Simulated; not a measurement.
Reactions of C$_{2}$H$_{10}$OSi$_{2}$ (`CC[SiH](O)[SiH3]`).

Calculated with an electronic-structure code (gas phase, PBE0-D4/def2-TZVP geometries, no zero-point term in ΔE). CCSD(T)/CBS is the MP2 limit (def2-TZVPP, def2-QZVPP) plus CCSD(T) − MP2 in def2-TZVPP, frozen cores. This one scheme is used for every species. Double bonds are as drawn, so ΔE can hold a change between cis and trans. Triplets are unrestricted, without spin–orbit coupling. For Ge, Se outer-core shells are correlated without core-valence functions, which leaves a few kJ/mol of doubt a bond. Scalar relativity is left out up to krypton. One conformer a species, not always the lowest.

Order these by ΔE at CCSD(T)/CBS, lowest first. (Estimate.)
A. `CC[SiH](O)[SiH3]` + `O/C=C\F` → `O/C=C/[SiH3]` + `CC[SiH](O)F`
B. `CC[SiH](O)[SiH3]` → `CO[SiH2]C[SiH3]`
C. `CC[SiH](O)[SiH3]` → `C[SiH2]C[SiH2]O`
D. `CC[SiH](O)[SiH3]` + `O[CH2][GeH3]` → `O[SiH]([SiH3])[GeH3]` + `CCCO`
E. `CC[SiH](O)[SiH3]` + HCl → `O[SiH]([SiH3])CCl` + CH₄
F. `CC[SiH](O)[SiH3]` + `NC(Cl)=[Se]` → `[SiH3]NC(Cl)=[Se]` + `CC[SiH2]O`
G. `CC[SiH](O)[SiH3]` + H₂S → `O[SiH]([SiH3])S` + ethane
H. `CC[SiH](O)[SiH3]` → `[CH2]` (triplet) + `C[SiH](O)[SiH3]`

A (-265.3 kJ/mol), G (-73.2 kJ/mol), C (-63.5 kJ/mol), F (-53.9 kJ/mol), D (-19.1 kJ/mol), E (+11.1 kJ/mol), B (+33.7 kJ/mol), H (+425.0 kJ/mol).

Largest T1 diagnostic: 0.016, for `NC(Cl)=[Se]`.

Wall times of runs on species here (2 to 15 atoms): PBE0-D4/def2-TZVPP single point (20 runs), 0.2 to 8.5 s each on 2 to 4 threads, plus one NVIDIA H100 GPU for 3 of the runs; PBE0-D4/def2-TZVP vibrational analysis (15 runs), 1.5 s to 2.9 min each on 2 to 4 threads. They ran on various AMD EPYC, Arm Neoverse and Intel Xeon processors (where recorded). Some hosts and some GPUs were shared, and the program was a development build.
